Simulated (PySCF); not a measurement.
Input for PySCF:
```python
from pyscf import gto, scf

mol = gto.Mole()
mol.atom = '''
    F    -0.00000000   -0.00000000   -1.21895791
    B     0.00000000    0.00000000    0.00000000
    F     0.00000000    0.00000000    1.21895791
'''
mol.basis = '3-21g'
mol.charge = 1
mol.spin = 2
mol.verbose = 3
mol.build()

mf = scf.UHF(mol)
mf.kernel()
```

Q: What HOMO energy does HF/3-21G (PySCF) give?

A: -14.21 eV

Q: What is the computed <S^2> (HF/3-21G)?

A: 2.090

Q: What is the nuclear repulsion energy, which depends on the geometry alone?

A: 56.6530 Eh

The orbital energy (of the majority spin) and <S^2> belong to the triplet set in the input. This is an excited state: the ground state of BF2+ is a closed-shell singlet.
